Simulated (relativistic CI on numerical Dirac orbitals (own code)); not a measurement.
**Line list: Forbidden lines, Hs⁹⁰⁺**

Method of calculation: Dirac-Coulomb-Breit CI, separate exchange-only KLI orbitals for each configuration, model QED (radiative potential, 1s self-energy scaled to tabulated hydrogen-like ionisation energies), unscaled Slater integrals (own radial code, finite nucleus).

Configurations in the expansion (outside the closed core [Ne]): 3s2.3p6, 3s2.3p5.3d, 3s.3p6.3d, 3s2.3p5.4s, 3s2.3p5.4p, 3s2.3p5.4d, 3s2.3p5.4f, 3s.3p6.4s, 3s.3p6.4p, 3p6.3d.4p, 3s.3p6.4d, 3s2.3p5.5s, 3s.3p6.4f, 3s2.3p5.5p, 3s2.3p5.5d, 3s2.3p5.5f, 3s2.3p5.5g, 3s2.3p5.6s, 3s.3p6.5s, 3s2.3p5.6p, 3s2.3p5.6d, 3s.3p6.5p, 3p6.3d2, 3p5.3d3, 3p5.3d2.4s, 3p5.3d2.4p, 3p5.3d2.4d, 3p5.3d2.4f, 3p6.3d.4s, 3p5.3d.4s2, 3p5.3d.4s.4p, 3p5.3d.4s.4d, 3p5.3d.4s.4f. Double excitations out of closed p, d and f shells are left out; levels of such configurations are missing from the list, as are those of other unlisted configurations, and high levels can miss mixing partners. These lack a partner that the ground configuration has and come out too high: 3s2.3p5.5s, 3s2.3p5.5p, 3s2.3p5.5d, 3s2.3p5.5f, 3s2.3p5.5g.

| λ vac (nm) | Lower | Upper | Type | A (s⁻¹) | log gf |
| --- | --- | --- | --- | --- | --- |
| 0.19322 | 3s2.3p5.3d 3P°_1 [3] | 3s2.3p5.4d 3D°_3 [39] | E2 | 7.11e+10 | -3.56 |
| 0.19325 | 3s2.3p5.3d 3F°_3 [4] | 3s2.3p5.4d 3D°_3 [39] | E2 | 7.50e+10 | -3.53 |
| 0.19357 | 3s2.3p5.3d 3F°_3 [4] | 3s2.3p5.4d 3F°_4 [33] | E2 | 1.24e+11 | -3.20 |
| 0.19368 | 3s2.3p5.3d 3D°_2 [5] | 3s2.3p5.4d 1D°_2 [34] | E2 | 9.09e+10 | -3.59 |
| 0.19382 | 3s2.3p5.3d 3D°_2 [5] | 3s2.3p5.4d 3F°_4 [33] | E2 | 4.93e+10 | -3.60 |
| 0.19965 | 3s2.3p5.3d 3D°_2 [5] | 3s2.3p5.4d 3P°_0 [28] | E2 | 6.17e+11 | -3.43 |
| 0.20734 | 3s2.3p5.3d 3F°_4 [6] | 3s2.3p5.4d 3D°_3 [39] | E2 | 2.22e+11 | -3.00 |
| 0.20770 | 3s2.3p5.3d 1D°_2 [7] | 3s2.3p5.4d 3D°_3 [39] | E2 | 2.19e+11 | -3.00 |
| 0.20771 | 3s2.3p5.3d 3F°_4 [6] | 3s2.3p5.4d 3F°_4 [33] | E2 | 4.51e+11 | -2.58 |
| 0.20831 | 3s2.3p5.3d 3D°_3 [8] | 3s2.3p5.4d 3D°_3 [39] | E2 | 1.64e+11 | -3.13 |
| 0.20852 | 3s2.3p5.3d 3D°_3 [8] | 3s2.3p5.4d 1D°_2 [34] | E2 | 3.05e+11 | -3.00 |
| 0.20868 | 3s2.3p5.3d 3D°_3 [8] | 3s2.3p5.4d 3F°_4 [33] | E2 | 1.67e+11 | -3.01 |
| 0.21020 | 3s2.3p5.3d 1P°_1 [9] | 3s2.3p5.4d 1D°_2 [34] | E2 | 2.16e+11 | -3.15 |
| 0.25026 | 3s2.3p5.3d 3P°_1 [3] | 3s2.3p5.4s 3P°_2 [18] | E2 | 9.63e+10 | -3.34 |
| 0.25031 | 3s2.3p5.3d 3F°_3 [4] | 3s2.3p5.4s 3P°_2 [18] | E2 | 9.58e+10 | -3.35 |
| 0.25073 | 3s2.3p5.3d 3D°_2 [5] | 3s2.3p5.4s 3P°_2 [18] | E2 | 1.19e+11 | -3.25 |
| 0.27448 | 3s2.3p5.3d 3F°_4 [6] | 3s2.3p5.4s 3P°_2 [18] | E2 | 2.55e+11 | -2.84 |
| 0.27617 | 3s2.3p5.3d 3D°_3 [8] | 3s2.3p5.4s 3P°_2 [18] | E2 | 1.14e+11 | -3.19 |
| 0.33797 | 3s.3p6.3d 3D_3 [16] | 3p6.3d2 3F_4 [68] | E2 | 1.09e+11 | -2.78 |
| 0.51789 | 3s2.3p5.3d 3F°_4 [6] | 3s2.3p5.3d 3F°_3 [15] | M1 | 6.92e+10 | -2.71 |

Terms are leading LS components. Brackets give the number of a level in order of energy, since labels repeat. The list gives strong lines, with weight on those to low levels, among the lowest 400 of 2050 levels, so that lines to higher ones, which can be the strongest, are missing. Levels whose partners in the same complex of configurations lie outside the list can be far off, and so can their lines. Rates are taken at the computed energies, electric ones in the length gauge.

At this charge energies of transitions that change n are usually good to better than 1 %, and those within a shell (Δn = 0) to a few per cent.

LS names give the leading component of a level, which can be under half, so a name can repeat, a term be missing and a line seem to break the LS rules.

Run time: the calculation behind this took 7 s of wall time on one thread of Arm Neoverse N1. The host was shared with other jobs.
